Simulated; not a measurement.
Species: F$_{3}$, charge -1, multiplicity 1. It need not be the lowest isomer of its formula. 
Geometry from a B3LYP-D3(BJ)/def2-TZVP optimisation:
```
F
F 1 1.7282
F 1 1.7282 2 180.00
```
Charge -1, spin multiplicity 1.

Basis-set convergence of Hartree-Fock and CCSD correlation energies (hartree) with the program. Correlated levels leave the core frozen unless marked. No spin-orbit coupling. No relativistic terms. This anion needs diffuse functions, which these sets lack. The program attaches cautions to a run behind CCSD/cc-pVDZ: other roots.

The Hartree-Fock reference is unstable (checked in the largest basis), which strains HF and MP2. The T1 diagnostic of CCSD in the largest basis is 0.030, which is high, so the coupled-cluster rows are less sure than usual.

```tsv
basis	functions	E(HF)	E(corr, CCSD)
cc-pVDZ	42	-298.07117	-0.63315
cc-pVTZ	90	-298.17233	-0.83307
cc-pVQZ	165	…	…
```

**Question.** Some entries are withheld; supply them.

**Answer.** 
- cc-pVQZ, E(HF): -298.20225
- cc-pVQZ, E(corr, CCSD): -0.90634
